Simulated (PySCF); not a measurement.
PySCF input for C3H8Si2, SMILES C1(C[SiH2][SiH2]1)=C, PBE/def2-TZVP. Geometry optimised at B3LYP-D3(BJ)/def2-SVP. This is a generated structure with no PubChem entry under its InChIKey; it may be hypothetical.

```python
import numpy as np
from pyscf import gto, scf, dft, lo
from pyscf.data import radii
from pyscf.prop.polarizability import rks as pol

mol = gto.M(
    atom='''
    C    -1.54147064    1.72048354    0.42708927
    C    -0.67720226    0.83550456   -0.08551148
    C     0.81209026    1.07642220   -0.33177520
    Si    1.43349489   -0.65524011    0.25457558
    Si   -0.82149985   -1.05652181   -0.27241378
    H    -2.57836995    1.45036492    0.65039119
    H    -1.24468145    2.75294951    0.65090698
    H     1.21706827    1.98084937    0.15040946
    H     1.01622662    1.15138513   -1.41645480
    H     1.72533834   -0.67743746    1.71747189
    H     2.58271234   -1.24343681   -0.49440593
    H    -1.79760729   -1.75071999    0.61628968
    H    -1.04912175   -1.49374974   -1.68368944
    ''',
    basis='def2-TZVP',
    charge=0,
    spin=0,
    max_memory=1600,
    verbose=4,
)
mf = dft.RKS(mol, xc='pbe').density_fit(auxbasis='def2-universal-jkfit')
mf.grids.level = 3
mf.conv_tol = 1e-10
mf.max_cycle = 100
mf.kernel()
mf.analyze()

# [left out here: the lines that compute and print the populations, bond orders and multipoles]
```

Output:

```
PySCF version 2.14.0

[INPUT] verbose = 4
[INPUT] num. atoms = 13
[INPUT] num. electrons = 54
[INPUT] charge = 0
[INPUT] spin (= nelec alpha-beta = 2S) = 0
[INPUT] symmetry False subgroup None
[INPUT] Mole.unit = angstrom
[INPUT] Symbol           X                Y                Z      unit          X                Y                Z       unit  Magmom
[INPUT]  1 C     -1.541470640000   1.720483540000   0.427089270000 AA   -2.912957338658   3.251242692422   0.807081751040 Bohr   0.0
[INPUT]  2 C     -0.677202260000   0.835504560000  -0.085511480000 AA   -1.279726802337   1.578874794225  -0.161593277706 Bohr   0.0
[INPUT]  3 C      0.812090260000   1.076422200000  -0.331775200000 AA    1.534628179827   2.034143152402  -0.626964262923 Bohr   0.0
[INPUT]  4 Si     1.433494890000  -0.655240110000   0.254575580000 AA    2.708912743064  -1.238224353730   0.481078124202 Bohr   0.0
[INPUT]  5 Si    -0.821499850000  -1.056521810000  -0.272413780000 AA   -1.552409727871  -1.996536865530  -0.514787436758 Bohr   0.0
[INPUT]  6 H     -2.578369950000   1.450364920000   0.650391190000 AA   -4.872413053309   2.740792479477   1.229061222930 Bohr   0.0
[INPUT]  7 H     -1.244681450000   2.752949510000   0.650906980000 AA   -2.352107052827   5.202320608656   1.230035924768 Bohr   0.0
[INPUT]  8 H      1.217068270000   1.980849370000   0.150409460000 AA    2.299925705198   3.743262803317   0.284232685944 Bohr   0.0
[INPUT]  9 H      1.016226620000   1.151385130000  -1.416454800000 AA    1.920389992292   2.175802559597  -2.676711639826 Bohr   0.0
[INPUT] 10 H      1.725338340000  -0.677437460000   1.717471890000 AA    3.260416934812  -1.280171265921   3.245551498739 Bohr   0.0
[INPUT] 11 H      2.582712340000  -1.243436810000  -0.494405930000 AA    4.880618981135  -2.349755024103  -0.934291802061 Bohr   0.0
[INPUT] 12 H     -1.797607290000  -1.750719990000   0.616289680000 AA   -3.396985457622  -3.308381301901   1.164618708596 Bohr   0.0
[INPUT] 13 H     -1.049121750000  -1.493749740000  -1.683689440000 AA   -1.982552778824  -2.822777907240  -3.181711920422 Bohr   0.0

nuclear repulsion = 268.098054249527
number of shells = 91
number of NR pGTOs = 328
number of NR cGTOs = 215
basis = def2-TZVP
ecp = {}


[settings echo left out]
init E= -697.77500300875
  HOMO = -0.28249609659152  LUMO = -0.120217350651334  gap/eV = 4.41583
cycle= 1 E= -697.585400142495  delta_E= 0.19  |g|= 0.529  |ddm|= 2.73
  HOMO = -0.131130095507469  LUMO = -0.0198002017445384  gap/eV = 3.02944
cycle= 2 E= -697.38486117214  delta_E= 0.201  |g|= 0.964  |ddm|= 1.57
  HOMO = -0.229335918115795  LUMO = -0.0638580116356096  gap/eV = 4.50288
cycle= 3 E= -697.655787362786  delta_E= -0.271  |g|= 0.139  |ddm|= 1.28
  HOMO = -0.230127589922608  LUMO = -0.061088035455267  gap/eV = 4.59980
cycle= 4 E= -697.658543931806  delta_E= -0.00276  |g|= 0.103  |ddm|= 0.162
  HOMO = -0.22807435113392  LUMO = -0.0603619463595457  gap/eV = 4.56369
cycle= 5 E= -697.661261847356  delta_E= -0.00272  |g|= 0.0235  |ddm|= 0.0818
  HOMO = -0.228928476611413  LUMO = -0.0607601912006714  gap/eV = 4.57609
cycle= 6 E= -697.661447658353  delta_E= -0.000186  |g|= 0.00647  |ddm|= 0.0278
  HOMO = -0.228795252426701  LUMO = -0.0607110601042677  gap/eV = 4.57380
cycle= 7 E= -697.661458341446  delta_E= -1.07e-05  |g|= 0.0016  |ddm|= 0.00568
  HOMO = -0.228856447613696  LUMO = -0.0607471555190173  gap/eV = 4.57449
cycle= 8 E= -697.661459047726  delta_E= -7.06e-07  |g|= 0.000362  |ddm|= 0.00172
  HOMO = -0.22882116282953  LUMO = -0.0607115411672758  gap/eV = 4.57450
cycle= 9 E= -697.661459082004  delta_E= -3.43e-08  |g|= 0.00011  |ddm|= 0.000492
  HOMO = -0.228831382045311  LUMO = -0.0607232168643002  gap/eV = 4.57446
cycle= 10 E= -697.661459086108  delta_E= -4.1e-09  |g|= 1.5e-05  |ddm|= 0.000133
  HOMO = -0.228831793295168  LUMO = -0.0607233425560416  gap/eV = 4.57446
cycle= 11 E= -697.661459086172  delta_E= -6.48e-11  |g|= 4.55e-06  |ddm|= 2.13e-05
  HOMO = -0.228831307557129  LUMO = -0.0607229579006727  gap/eV = 4.57446
Extra cycle  E= -697.661459086167  delta_E= 5e-12  |g|= 6.01e-06  |ddm|= 1.23e-05
converged SCF energy = -697.661459086167
**** SCF Summaries ****
Total Energy =                        -697.661459086167497
Nuclear Repulsion Energy =             268.098054249526967
One-electron Energy =                -1494.812127435502589
Two-electron Energy =                  529.052614099808125
Two-electron Coulomb Energy =          589.635656032549264
DFT Exchange-Correlation Energy =      -60.583041932741182
HOMO-LUMO gap [eV] =                     4.574461195686976
**** MO energy ****
MO #1   energy= -65.3963399454211  occ= 2
MO #2   energy= -65.3949469243094  occ= 2
MO #3   energy= -9.89609409343852  occ= 2
MO #4   energy= -9.88972440828941  occ= 2
MO #5   energy= -9.8839837937663   occ= 2
MO #6   energy= -5.04458630479141  occ= 2
MO #7   energy= -5.04348128259689  occ= 2
MO #8   energy= -3.45485605977063  occ= 2
MO #9   energy= -3.45410816938639  occ= 2
[...]
pop of  1 C 4f-1          0.00035
pop of  1 C 4f+0          0.00041
pop of  1 C 4f+1          0.00027
pop of  1 C 4f+2          0.00014
pop of  1 C 4f+3          0.00030
pop of  2 C 1s            1.99985
pop of  2 C 2s            1.06628
pop of  2 C 3s            0.00159
pop of  2 C 4s            0.00178
pop of  2 C 5s            0.00015
pop of  2 C 2px           1.04840
pop of  2 C 2py           1.15968
pop of  2 C 2pz           1.13019
pop of  2 C 3px           0.00180
pop of  2 C 3py           0.00230
pop of  2 C 3pz           0.00158
pop of  2 C 4px           0.00066
pop of  2 C 4py           0.00040
pop of  2 C 4pz           0.00032
pop of  2 C 3dxy          0.00077
pop of  2 C 3dyz          0.00066
pop of  2 C 3dz^2         0.00119
pop of  2 C 3dxz          0.00067
pop of  2 C 3dx2-y2       0.00086
pop of  2 C 4dxy          0.00026
pop of  2 C 4dyz          0.00038
pop of  2 C 4dz^2         0.00034
pop of  2 C 4dxz          0.00007
pop of  2 C 4dx2-y2       0.00030
pop of  2 C 4f-3          0.00008
pop of  2 C 4f-2          0.00004
pop of  2 C 4f-1          0.00007
pop of  2 C 4f+0          0.00077
pop of  2 C 4f+1          0.00016
pop of  2 C 4f+2          0.00012
pop of  2 C 4f+3          0.00052
pop of  3 Si 1s           1.99998
pop of  3 Si 2s           1.99956
pop of  3 Si 3s           1.12989
pop of  3 Si 4s           0.00276
pop of  3 Si 5s           0.00028
pop of  3 Si 2px          1.99978
pop of  3 Si 2py          1.99978
pop of  3 Si 2pz          1.99978
pop of  3 Si 3px          0.87940
pop of  3 Si 3py          0.75758
pop of  3 Si 3pz          0.85863
pop of  3 Si 4px          0.00638
pop of  3 Si 4py          0.00463
pop of  3 Si 4pz          0.00659
pop of  3 Si 5px          0.00019
pop of  3 Si 5py          0.00053
pop of  3 Si 5pz          0.00040
pop of  3 Si 6px          0.00006
pop of  3 Si 6py          0.00009
pop of  3 Si 6pz          0.00008
pop of  3 Si 3dxy         0.00622
pop of  3 Si 3dyz         0.00259
pop of  3 Si 3dz^2        0.00666
pop of  3 Si 3dxz         0.00352
pop of  3 Si 3dx2-y2      0.00501
pop of  3 Si 4dxy         0.00105
pop of  3 Si 4dyz         0.00057
pop of  3 Si 4dz^2        0.00196
pop of  3 Si 4dxz         0.00159
pop of  3 Si 4dx2-y2      0.00124
pop of  3 Si 4f-3         0.00058
pop of  3 Si 4f-2         0.00018
pop of  3 Si 4f-1         0.00006
pop of  3 Si 4f+0         0.00083
pop of  3 Si 4f+1         0.00045
pop of  3 Si 4f+2         0.00024
pop of  3 Si 4f+3         0.00012
pop of  4 Si 1s           1.99998
pop of  4 Si 2s           1.99956
pop of  4 Si 3s           1.12854
pop of  4 Si 4s           0.00300
pop of  4 Si 5s           0.00028
pop of  4 Si 2px          1.99978
pop of  4 Si 2py          1.99978
pop of  4 Si 2pz          1.99978
pop of  4 Si 3px          0.89662
pop of  4 Si 3py          0.74260
pop of  4 Si 3pz          0.87588
pop of  4 Si 4px          0.00562
pop of  4 Si 4py          0.00590
pop of  4 Si 4pz          0.00679
pop of  4 Si 5px          0.00021
pop of  4 Si 5py          0.00075
pop of  4 Si 5pz          0.00037
pop of  4 Si 6px          0.00005
pop of  4 Si 6py          0.00010
pop of  4 Si 6pz          0.00007
pop of  4 Si 3dxy         0.00318
pop of  4 Si 3dyz         0.00538
pop of  4 Si 3dz^2        0.00639
pop of  4 Si 3dxz         0.00303
pop of  4 Si 3dx2-y2      0.00758
pop of  4 Si 4dxy         0.00116
pop of  4 Si 4dyz         0.00126
pop of  4 Si 4dz^2        0.00127
pop of  4 Si 4dxz         0.00154
pop of  4 Si 4dx2-y2      0.00122
pop of  4 Si 4f-3         0.00035
pop of  4 Si 4f-2         0.00025
pop of  4 Si 4f-1         0.00060
pop of  4 Si 4f+0         0.00057
pop of  4 Si 4f+1         0.00034
pop of  4 Si 4f+2         0.00012
pop of  4 Si 4f+3         0.00024
pop of  5 H 1s            0.87037
pop of  5 H 2s            0.00456
pop of  5 H 3s            0.00262
pop of  5 H 2px           0.00064
pop of  5 H 2py           0.00010
pop of  5 H 2pz           0.00027
pop of  6 H 1s            0.87479
pop of  6 H 2s            0.00468
pop of  6 H 3s            0.00261
pop of  6 H 2px           0.00011
pop of  6 H 2py           0.00062
pop of  6 H 2pz           0.00025
pop of  7 H 1s            0.86867
pop of  7 H 2s            0.00364
pop of  7 H 3s            0.00252
pop of  7 H 2px           0.00018
pop of  7 H 2py           0.00038
pop of  7 H 2pz           0.00018
pop of  8 H 1s            0.85900
pop of  8 H 2s            0.00369
pop of  8 H 3s            0.00251
pop of  8 H 2px           0.00019
pop of  8 H 2py           0.00017
pop of  8 H 2pz           0.00055
pop of  9 H 1s            1.05760
pop of  9 H 2s            0.00320
pop of  9 H 3s            0.00041
pop of  9 H 2px           0.00012
pop of  9 H 2py           0.00004
pop of  9 H 2pz           0.00280
pop of  10 H 1s           1.06162
pop of  10 H 2s           0.00327
pop of  10 H 3s           0.00051
pop of  10 H 2px          0.00174
pop of  10 H 2py          0.00046
pop of  10 H 2pz          0.00081
pop of  11 H 1s           1.05610
pop of  11 H 2s           0.00330
pop of  11 H 3s           0.00048
pop of  11 H 2px          0.00126
pop of  11 H 2py          0.00061
pop of  11 H 2pz          0.00110
pop of  12 H 1s           1.05921
pop of  12 H 2s           0.00324
pop of  12 H 3s           0.00068
pop of  12 H 2px          0.00009
pop of  12 H 2py          0.00025
pop of  12 H 2pz          0.00273
 [note: PySCF takes these on meta-Lowdin orbitals]
 ** Mulliken atomic charges  **
charge of    0C =     -0.26103
charge of    1C =     -0.17239
charge of    2C =     -0.42224
charge of    3Si =      0.32076
charge of    4Si =      0.29986
charge of    5H =      0.12143
charge of    6H =      0.11693
charge of    7H =      0.12442
charge of    8H =      0.13388
charge of    9H =     -0.06418
charge of   10H =     -0.06840
charge of   11H =     -0.06286
charge of   12H =     -0.06620
Dipole moment(X, Y, Z, Debye):  0.18446,  0.44041, -0.06060
Mulliken charges [-0.3105  0.0139 -0.2699  0.0841  0.0693  0.1238  0.1098  0.1155  0.1238
 -0.0121 -0.0166 -0.014  -0.017 ] spin [0. 0. 0. 0. 0. 0. 0. 0. 0. 0. 0. 0. 0.]
lowdin charges [-0.2041 -0.3117 -0.3436  0.1976  0.2243  0.1254  0.1232  0.1345  0.1541
 -0.022  -0.0305 -0.0258 -0.0213] spin [0. 0. 0. 0. 0. 0. 0. 0. 0. 0. 0. 0. 0.]
meta_lowdin charges [-0.261  -0.1724 -0.4222  0.3208  0.2999  0.1214  0.1169  0.1244  0.1339
 -0.0642 -0.0684 -0.0629 -0.0662] spin [0. 0. 0. 0. 0. 0. 0. 0. 0. 0. 0. 0. 0.]
IAO charges [-0.3171 -0.2244 -0.5242  0.4199  0.4022  0.15    0.1448  0.1526  0.1618
 -0.0899 -0.0946 -0.0885 -0.0926] spin [0. 0. 0. 0. 0. 0. 0. 0. 0. 0. 0. 0. 0.]
bond order C1-C2: Mayer 1.840, Wiberg (Lowdin) 2.093
bond order C1-C3: Mayer 0.033, Wiberg (Lowdin) 0.217
bond order C2-C3: Mayer 0.952, Wiberg (Lowdin) 1.202
bond order C2-Si4: Mayer 0.031, Wiberg (Lowdin) 0.307
bond order C3-Si4: Mayer 0.973, Wiberg (Lowdin) 1.091
bond order C1-Si5: Mayer 0.072, Wiberg (Lowdin) 0.223
bond order C2-Si5: Mayer 0.981, Wiberg (Lowdin) 1.040
bond order C3-Si5: Mayer 0.017, Wiberg (Lowdin) 0.268
bond order Si4-Si5: Mayer 0.973, Wiberg (Lowdin) 1.062
bond order C1-H6: Mayer 0.951, Wiberg (Lowdin) 0.887
bond order C2-H6: Mayer -0.000, Wiberg (Lowdin) 0.118
bond order C1-H7: Mayer 0.934, Wiberg (Lowdin) 0.882
bond order C2-H7: Mayer 0.015, Wiberg (Lowdin) 0.117
bond order C3-H8: Mayer 0.928, Wiberg (Lowdin) 0.861
bond order C3-H9: Mayer 0.911, Wiberg (Lowdin) 0.830
bond order Si4-H10: Mayer 0.929, Wiberg (Lowdin) 0.930
bond order Si4-H11: Mayer 0.927, Wiberg (Lowdin) 0.939
bond order Si5-H12: Mayer 0.927, Wiberg (Lowdin) 0.937
bond order Si5-H13: Mayer 0.913, Wiberg (Lowdin) 0.921
dipole / D [ 0.1845  0.4404 -0.0606] traceless quadrupole (Buckingham) / D A [[ 0.3992  0.9294 -1.5691]
 [ 0.9294  1.4233  0.6492]
 [-1.5691  0.6492 -1.8225]]
ESP charges [-0.5837  0.211  -0.3587  0.1657  0.0015  0.2139  0.2008  0.1371  0.1322
 -0.0412 -0.049  -0.0084 -0.0212]
Isotropic polarizability 95.604397565
Polarizability anisotropy 31.0265992161
```

The run converged.

Cost: around 2.3 core-minutes (rough).
